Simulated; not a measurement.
Results of a calculation; reference values are marked as such.
All-electron atom: Zn+ in [Ar] 3d10 4s1. Level of theory: Dirac Kohn-Sham, PBEsol, spin-unpolarised, spherical densities, finite nucleus; Fermi nuclear charge, rms radius 3.9283 fm (a radial shooting solver on a logarithmic mesh with Libxc functionals).

X-ray form factor f0, the Fourier transform of the density (f0(0) = 29):

sin(theta)/lambda (1/angstrom)  f0 (electrons)
0.05                                    28.597
0.1                                     27.502
0.15                                    25.967
0.2                                     24.228
0.25                                    22.435
0.3                                     20.668
0.4                                     17.375
0.5                                     14.545
0.6                                     12.249
0.8                                      9.143
1                                        7.441
1.25                                     6.273
1.5                                      5.466
2                                        4.056

Cost: the calculation behind this needed 0.14 s on one thread (processor not recorded).
